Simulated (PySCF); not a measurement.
In(Cl)3(SH2) (Cl₃H₂InS), SMILES S.[Cl][In]([Cl])[Cl] (of its parts, which are bonded in the computed structure), neutral, multiplicity 1.

Coordinates come from a B3LYP-D3(BJ)/def2-SVP optimisation. The structure was generated by enumeration; whether it is a known compound was not checked. The def2 effective core potentials stand for the cores of In; spin–orbit coupling is left out.

Computed with PySCF with B3LYP/def2-TZVP.

Symmetry labels are those of the subgroup Cs that the program uses (full group Cs).

Q: List the valence orbital energies around the gap with their symmetry. (Estimate from the structure and the level; the computed values follow.)

A: 
```
orbital  symmetry  energy (eV)
-------  --------  -----------
HOMO−7         A"        -9.95
HOMO−6         A'        -9.88
HOMO−5         A"        -8.82
HOMO−4         A'        -8.79
HOMO−3         A'        -8.76
HOMO−2         A'        -8.73
HOMO−1         A"        -8.72
HOMO           A"        -8.64
LUMO           A'        -2.77
LUMO+1         A"        -1.37
LUMO+2         A'        -0.85
LUMO+3         A'        -0.71
```
